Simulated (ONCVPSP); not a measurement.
Cutoff test, Ac (Z = 89), ONCV

- Element: Ac
- Generator: ONCVPSP 4.0.1
- Type: optimised norm-conserving Vanderbilt (ONCV)
- Functional: PBE
- Relativity: scalar-relativistic
- Frozen core: [Xe] 4f14 5d10
- Valence charge: 11
- Reference configuration: 6s2 6p6 6d1 (charge +2)
- Partial waves: 6s: rc 2.60 bohr, ncon 4, nbas 8, qcut 5.2 1/bohr, 2 projectors, debl 0.8 Ha; 6p: rc 3.05 bohr, ncon 3, nbas 6, qcut 5.5 1/bohr, 2 projectors, debl 3.9 Ha; 6d: rc 3.10 bohr, ncon 4, nbas 9, qcut 3 1/bohr, 2 projectors, debl 0.9 Ha; f scattering state at 0.07 Ha: rc 2.90 bohr, ncon 5, nbas 8, qcut 4 1/bohr, 3 projectors, debl 1.3 Ha
- Local potential: polynomial inside 1.65 bohr (lpopt 5, dvloc0 4 Ha)
- Core correction: polynomial model core, fcfact 0.35

In the s channel the program set the typed energies aside and used -1.951, 0.050 Ha. In the p channel the program set the typed energies aside and used -1.194, 0.050 Ha. In the f channel the program set the typed energies aside and used -0.446, 0.854, 2.154 Ha.

Task: For each optimised wave give the share of its norm inside rc, the residual kinetic energy above qcut (Ha) and the cutoffs (Ha) for errors of 10, 1, 0.1 and 0.01 mHa per electron.

Result:

```tsv
wave	norm inside rc	residual KE	10 mHa	1 mHa	0.1 mHa	0.01 mHa
6s	0.961	2.8e-07	6.4	8.6	10.3	11.6
s projector 2	0.116	1.6e-06	6.3	8.8	10.8	12.3
6p	0.942	3.0e-08	2.9	6.2	8.6	10.2
p projector 2	0.118	5.9e-09	2.8	6.5	9.3	11.2
6d	0.614	2.0e-04	2.8	3.8	5.4	13.9
d projector 2	0.121	6.1e-04	3.2	4.2	5.9	11.6
f projector 1	0.886	8.7e-02	24.3	29.9	33.6	40.8
f projector 2	0.259	2.0e-01	19.7	35.5	40.2	43.5
f projector 3	0.182	5.0e-01	14.6	44.9	50.7	54.8
```

The occupied waves need 8.6 Ha and 10 Ha for 1 and 0.1 mHa. The cutoffs count occupied waves only; projector 3 of the f channel, the hardest unoccupied one, needs 45 Ha at the loose tolerance. Note: no bound ghost flagged; GHOST(+) flagged for s at 75.4 eV, f at 86.8 eV.

Time and hardware: the ONCVPSP run behind this took 6.5 s on one thread (processor not recorded).
